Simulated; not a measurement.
Reactions of FH3OSSi, SMILES `O[SiH](F)S`.

Gas-phase electronic energies from the program, PBE0-D4/def2-TZVP geometries. CCSD(T)/CBS is the MP2 limit (def2-TZVPP, def2-QZVPP) plus CCSD(T) − MP2 in def2-TZVPP, frozen cores. This one scheme is used for every species. Open shells (•) are unrestricted, without spin–orbit coupling. One conformer a species, not always the lowest.

Problem. Order these by ΔE at CCSD(T)/CBS, lowest first. (Estimate.)
A. `O[SiH](F)S` + `CN[SiH2]O` → `CN([SiH2]O)[SiH](O)F` + H₂S
B. `O[SiH](F)S` + `C=C([SiH3])[SiH2][SiH3]` → `O[SiH](S)[SiH2][SiH3]` + `C=C(F)[SiH3]`
C. `O[SiH](F)S` + `[CH3]`• → `O[SiH](F)[S]`• + CH₄
D. `O[SiH](F)S` + HCl → `O[SiH](S)Cl` + H–F
E. `O[SiH](F)S` + `F[SiH3]` → `F[SiH2][SiH](F)S` + H₂O
F. `O[SiH](F)S` + `C#C[SiH2]O` → `O[SiH2][SiH](O)S` + `C#CF`
G. `O[SiH](F)S` + `C[SiH2]O` → `C[Si@H](O)[Si@H](O)F` + H₂S

Solution. C (-0.73 eV), A (-0.16 eV), D (+0.47 eV), G (+0.86 eV), E (+1.30 eV), B (+2.46 eV), F (+3.64 eV).

Largest T1 diagnostic: 0.014, for `O[SiH](F)[S]`•.

Wall-clock times of runs on species here: PBE0-D4/def2-TZVP vibrational analysis (18 runs), 0.8 s to 2.7 min each. They ran on 2 to 4 threads of various AMD EPYC and Arm Neoverse processors (where recorded), plus one NVIDIA H100 GPU for one of the runs. Some shared hosts and GPUs; development build.
